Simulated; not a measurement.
A nudged elastic band was laid between two geometries of C2H5NSi (9 atoms, charge 0, multiplicity 1).

Theory: RKS PBE0-D4/def2-SVP.

- movable images: 9
- climbing image: yes
- spring: 5.0 eV/Å²
- optimiser: quadratic models (default)
- start path: IDPP
- force threshold: 0.05 eV/Å
- iteration limit: 43
- end points: relaxed

Initial state:

```xyz
9
Properties=species:S:1:pos:R:3
N 0.056 2.309 -0.805
C 0.022 1.052 -0.359
C -0.022 -0.089 0.084
Si -0.078 -1.781 0.741
H 0.972 2.733 -0.913
H -0.597 2.554 -1.541
H 1.310 -2.320 0.864
H -0.855 -2.668 -0.179
H -0.721 -1.836 2.090
```

Final state:

```xyz
9
Properties=species:S:1:pos:R:3
N 0.164 2.180 -1.098
C 0.077 0.988 -0.504
C 0.007 -0.124 0.004
Si -0.087 -1.776 0.752
H 0.950 2.765 -0.839
H -0.701 2.692 -1.229
H 1.294 -2.309 0.958
H -0.835 -2.717 -0.137
H -0.780 -1.746 2.077
```

What changes between the two ends?

No bond is made or broken. The height of N1 over the plane of its neighbours goes from 0.23 to -0.23 Å.

Give the energies along the band, and the barrier.

It converged. The highest image is number 5 of 0 to 10, 0.015 eV above the ends, which have the same energy within 2 meV. A vibrational analysis at the climbing image gives one clearly imaginary mode, 326i cm⁻¹: a first-order saddle point.

```
image  path coordinate (Å)  energy (eV)  height of N1 over the plane of its neighbours (Å)
    0                 0.00        0.000                                               0.23
    1                 0.07        0.000                                               0.23
    2                 0.15        0.001                                               0.20
    3                 0.22        0.006                                               0.14
    4                 0.29        0.012                                               0.07
    5                 0.37        0.015                                               0.00
    6                 0.44        0.013                                              -0.07
    7                 0.51        0.006                                              -0.14
    8                 0.58        0.001                                              -0.20
    9                 0.65        0.000                                              -0.23
   10                 0.73        0.000                                              -0.23
```

What is the geometry of the highest image?


```xyz
9
Properties=species:S:1:pos:R:3
N 0.126 2.231 -0.950
C 0.056 1.014 -0.432
C -0.005 -0.112 0.048
Si -0.087 -1.781 0.755
H 0.978 2.772 -0.893
H -0.670 2.648 -1.411
H 1.297 -2.321 0.924
H -0.848 -2.698 -0.149
H -0.757 -1.798 2.092
```

What are the harmonic wavenumbers there?

326i, 10, 129, 159, 408, 537, 550, 683, 690, 930, 945, 956, 1101, 1279, 1580, 2216, 2225, 2228, 2310, 3628, 3746 cm⁻¹.

Run time: 2.7 min on 1 thread of Intel(R) Xeon(R) Processor @ 2.70GHz, on a shared host, peak memory 0.17 GiB.
